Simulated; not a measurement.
U+, configuration [Rn] 5f2.5 7s2 7p0.5 (fractional occupations, a model configuration). All-electron calculation, scalar-relativistic Kohn-Sham, PBEsol, spin-polarised, spherical densities, finite nucleus; open shells are filled with parallel spins first (spin-orbit coupling, left out, can overturn this in heavy ions); Fermi nuclear charge, rms radius 5.8571 fm. Program: a radial shooting solver on a logarithmic mesh with Libxc functionals.

Normalised radial functions P(r) = r R(r), r in bohr:

| r | 6p up | 5f up | 7p down |
|---|---|---|---|
| 0.0006411 | 0.0011 | 0.0000 | 0.0004 |
| 0.001044 | 0.0024 | 0.0000 | 0.0008 |
| 0.001701 | 0.0051 | 0.0000 | 0.0018 |
| 0.002772 | 0.0111 | 0.0000 | 0.0039 |
| 0.004479 | 0.0231 | 0.0000 | 0.0081 |
| 0.007297 | 0.0470 | 0.0000 | 0.0166 |
| 0.01189 | 0.0883 | 0.0002 | 0.0311 |
| 0.01937 | 0.1420 | 0.0012 | 0.0500 |
| 0.0313 | 0.1655 | 0.0062 | 0.0583 |
| 0.05098 | 0.0667 | 0.0283 | 0.0234 |
| 0.08305 | -0.1638 | 0.1034 | -0.0578 |
| 0.1353 | -0.1724 | 0.2740 | -0.0604 |
| 0.2187 | 0.2395 | 0.4373 | 0.0847 |
| 0.3562 | 0.1280 | 0.2440 | 0.0428 |
| 0.5803 | -0.4762 | -0.4093 | -0.1660 |
| 0.9453 | 0.1482 | -0.8849 | 0.0731 |
| 1.528 | 0.8918 | -0.7430 | 0.2593 |
| 2.489 | 0.5059 | -0.3372 | -0.1768 |
| 4.054 | 0.0783 | -0.0822 | -0.5460 |
| 6.604 | 0.0022 | -0.0077 | -0.3064 |
| 10.67 | 0.0000 | -0.0002 | -0.0441 |

6p up: eigenvalue -33.568 eV, 4 radial nodes at r = 0.0595, 0.169, 0.390, 0.885 bohr, <r> = 1.78 bohr, 90 % of the charge inside 2.55 bohr. 5f up: eigenvalue -14.338 eV, 1 radial node at r = 0.438 bohr, <r> = 1.40 bohr, 90 % of the charge inside 2.23 bohr. 7p down (empty): eigenvalue -6.174 eV, 5 radial nodes at r = 0.0595, 0.169, 0.388, 0.863, 2.14 bohr, <r> = 4.66 bohr, 90 % of the charge inside 6.69 bohr.

Cost: the run behind this took 0.44 s on one thread (processor not recorded).
